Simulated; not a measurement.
The numbers below are computed, except where a source is named.
The mean radii <r> (bohr) of the occupied orbitals of an atom or ion are listed with their occupations. Code: a radial shooting solver on a logarithmic mesh with Libxc functionals. Model: Dirac Kohn-Sham, PBE, spin-unpolarised, spherical densities, finite nucleus; Fermi nuclear charge, rms radius of each element as measured or else 0.836 A^(1/3) + 0.57 fm.

orbital  occ.      <r>
1s1/2       2  0.01300
2s1/2       2  0.05269
2p1/2       2  0.04230
2p3/2       2  0.05240

Name the element and its charge. Open shells, if any, fill j = l - 1/2 first.

Answer. Z = 95, americium, charge +87: Am87+ in [He] 2s2 2p4. The 1s radius gives Z: for a bare nucleus <r> = (2 gamma + 1)/(2Z) with gamma = sqrt(1 - (Z/c)^2), 0.01285 bohr for Z = 95, and screening makes it slightly larger (0.01300 here). The occupations add up to 8, and the charge is Z minus that.

The calculation behind this needed 0.03 s of wall time on one thread (processor not recorded).
